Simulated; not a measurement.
Input and output for C2H6GaNSi, SMILES `C/N=[C]1/[SiH2][GaH]1`.

```yaml
crystal:
  periodic: [false, false, false]
  atoms:
    - {symbol: C, position_ang: [0.177546, 1.732854, 0.478593]}
    - {symbol: N, position_ang: [0.513630, 0.673315, 0.647463]}
    - {symbol: C, position_ang: [0.270386, -0.445203, -0.352123]}
    - {symbol: Si, position_ang: [0.368718, -1.951938, -0.503385]}
    - {symbol: Ga, position_ang: [-1.289039, -0.960071, -0.685164]}
    - {symbol: H, position_ang: [1.184426, 2.658094, 0.094554]}
    - {symbol: H, position_ang: [-0.216460, 2.276206, 1.595701]}
    - {symbol: H, position_ang: [-0.548994, 2.209239, 0.009206]}
    - {symbol: H, position_ang: [1.029567, -3.239353, 0.071158]}
    - {symbol: H, position_ang: [0.767633, -2.392627, -1.872715]}
    - {symbol: H, position_ang: [-3.293985, -0.800681, -0.333277]}
basis:
  gaussian: {orbitals: def2-mTZVP}
hamiltonian: {xc: {name: wB97M-V}}
```

```sh
$ dft run in.yaml --threads 4 --pin off --events-out ev --progress --plain --max-ram 10444MiB
```

Output, abridged:

```
Functional definition: wB97M-V
1397 factors; their error is unknown
360 factors; integrals over basis functions are off by at most 9.2e-6 eV
mean field evaluation 1: about -63886.5782 eV, gradient 7.3e1 eV
mean field evaluation 2: about -63841.9770 eV, gradient 1.4e2 eV
mean field evaluation 4: about -63898.2234 eV, gradient 1.7e1 eV
mean field evaluation 8: about -63898.9238 eV, gradient 4.6e-1 eV
mean field evaluation 16: about -63899.0837 eV, gradient 7.5e-3 eV
mean field -63899.08368191 eV, -2348.2480129557 hartree, gradient 3.9e-5 eV, S^2 0.000000; 0 other end points of the search recorded, 0 dependent functions left out
reference -63899.08374090 eV, -2348.2480151234 hartree; 35, 35 occupied and 98, 98 virtual orbitals, 1397 factors
Total energy: -63899.08374090 eV, -2348.2480151234 hartree
```

Hardware: 4 threads of an AMD EPYC 7B13 on a shared host. Wall time 5.5 s, peak host memory 0.44 GiB.
